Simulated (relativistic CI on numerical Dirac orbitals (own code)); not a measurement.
## Fl70+: computed level list

Method of calculation: Dirac-Coulomb-Breit CI, orbitals from a KLI potential per configuration, model QED (radiative potential, 1s self-energy scaled to tabulated hydrogen-like ionisation energies up to Z = 110 and extrapolated), unscaled Slater integrals (own radial code, finite nucleus).

CI space (outside the closed core [Ar] 3d10): 4s²4p⁶4d⁸, 4s²4p⁶4d⁷4f, 4s²4p⁵4d⁹, 4s²4p⁵4d⁸4f, 4s4p⁶4d⁹, 4s4p⁶4d⁸4f, 4s²4p⁶4d⁷5s, 4s²4p⁶4d⁶4f5s, 4s²4p⁶4d⁷5p, 4s²4p⁵4d⁸5s, 4s²4p⁶4d⁷5f, 4s²4p⁶4d⁶5s5p, 4p⁶4d⁹4f, 4s²4p⁶4d⁷6p, 4s4p⁶4d⁸5p, 4p⁶4d⁹5p, 4p⁶4d¹⁰, 4p⁵4d¹⁰4f, 4p⁶4d⁹5s, 4p⁵4d¹⁰5s, 4p⁵4d⁹4f5s. Double excitations out of closed p, d and f shells are left out; levels of such configurations are missing from the list, as are those of other unlisted configurations, and high levels can miss mixing partners.

The lowest level is 4s²4p⁶4d⁸ ³F4, with 82 % of that term; Hund's rules for 4s²4p⁶4d⁸ give ³F with J = 4, in agreement.

```tsv
No.	Configuration	Term	J	E (eV)	%	Next component (%)
1	4s²4p⁶4d⁸	³F	4	0.000	82	18 ¹G
2	4s²4p⁶4d⁸	¹D	2	6.811	48	44 ³P
3	4s²4p⁶4d⁸	¹S	0	23.631	56	44 ³P
4	4s²4p⁶4d⁸	³F	3	164.832	100	
5	4s²4p⁶4d⁸	³P	2	172.167	51	27 ³F
6	4s²4p⁶4d⁸	¹G	4	175.507	82	18 ³F
7	4s²4p⁶4d⁸	³P	1	175.594	100	
8	4s²4p⁶4d⁸	³F	2	335.375	65	30 ¹D
9	4s²4p⁶4d⁸	³P	0	353.941	56	44 ¹S
10	4d⁷(2G)4f	³G°	4	383.939	29	15 ⁵F°
11	4d⁷(2G)4f	³H°	5	387.332	23	22 ⁵G°
12	4d⁷(2G)4f	³F°	3	388.919	23	18 ⁵D°
13	4d⁷(2G)4f	³P°	2	389.144	25	22 ⁵P°
14	4d⁷(4F)4f	³H°	6	390.813	26	23 ³I°
15	4d⁷(2D)4f	³F°	2	391.055	44	24 ³D°
16	4d⁷(4F)4f	³I°	7	391.182	34	21 ³K°
17	4d⁷(2P)4f	³D°	1	394.242	62	12 ⁵D°
18	4d⁷(2P)4f	³G°	4	396.027	30	22 ¹G°
19	4d⁷(2D)4f	³G°	3	398.789	32	28 ³F°
20	4d⁷(2D)4f	³P°	0	402.573	64	28 ⁵D°
21	4d⁷(2D)4f	³F°	3	407.897	33	19 ³G°
22	4d⁷(2D)4f	³H°	5	408.500	27	22 ¹H°
23	4d⁷(2D)4f	³P°	1	410.834	32	32 ³D°
24	4d⁷(2D)4f	³G°	4	412.236	28	23 ³H°
25	4d⁷(2D)4f	³D°	2	412.378	30	25 ³F°
26	4d⁷(2G)4f	³H°	6	438.655	47	29 ⁵G°
27	4d⁷(4F)4f	⁵I°	8	440.019	51	41 ³K°
28	4d⁷(2G)4f	³I°	7	443.370	44	40 ⁵H°
29	4d⁷(4F)4f	³D°	2	443.376	33	24 ¹D°
30	4d⁷(2G)4f	³D°	3	447.288	32	21 ³F°
```

Energies count from the lowest computed level; ° marks odd parity. Percentages are summed over parent terms; the parents shown are those of the largest component, closed shells are left out there.

The mean weight of the leading LS term, summed over parents, in these 30 levels is 46 %, and that of the leading jj configuration (from the same eigenvectors) 99 %, so jj coupling describes them better and the LS labels are nominal.

At this charge energies of transitions that change n are usually good to better than 1 %, and those within a shell (Δn = 0) to a few per cent.

LS names give the leading component of a level, which can be under half, so a name can repeat, a term be missing and a line seem to break the LS rules.

The run behind this took 2.1 s of wall time on one thread of Intel Xeon 6975P-C (Granite Rapids). The host was shared with other jobs.
